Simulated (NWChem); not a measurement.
Species: AlH$_{4}$O$_{3}$F; SMILES of its parts O.[OH][Al]([OH])[F]

```xyz
9

Al     0.0078     0.2472     0.1150
F      1.3909    -0.0947     1.0091
O     -0.2181     1.8419    -0.4416
H      0.4626     2.5141    -0.4039
O     -1.3893    -0.7266     0.3960
H     -2.2103    -0.4261     0.7843
O      0.4358    -1.0293    -1.3237
H     -0.3520    -1.5875    -1.1712
H      1.2083    -1.5475    -1.0557
```
Atoms are numbered in this order, from 1.

Results from NWChem. Pople sets run with spherical d functions. Structure relaxed at the PBE0/def2-SVP level. Atomic charges in e: unrestrained fits to the electrostatic potential beside Mulliken populations; buried atoms are poorly determined by the fit.

Question: Predict the results for Hartree-Fock/6-31G*. Quantities: ESP Al1; Mulliken Al1; ESP F2; Mulliken F2; ESP O3; Mulliken O3; ESP O5; Mulliken O5; ESP O7; Mulliken O7; relative RMS misfit of the potential (%).

Answer: 
```
Quantity                                  Value
----------------------------------------  -----
ESP Al1                                    1.44
Mulliken Al1                               1.49
ESP F2                                    -0.58
Mulliken F2                               -0.63
ESP O3                                    -0.95
Mulliken O3                               -0.95
ESP O5                                    -1.02
Mulliken O5                               -1.00
ESP O7                                    -0.74
Mulliken O7                               -0.92
relative RMS misfit of the potential (%)     12
```
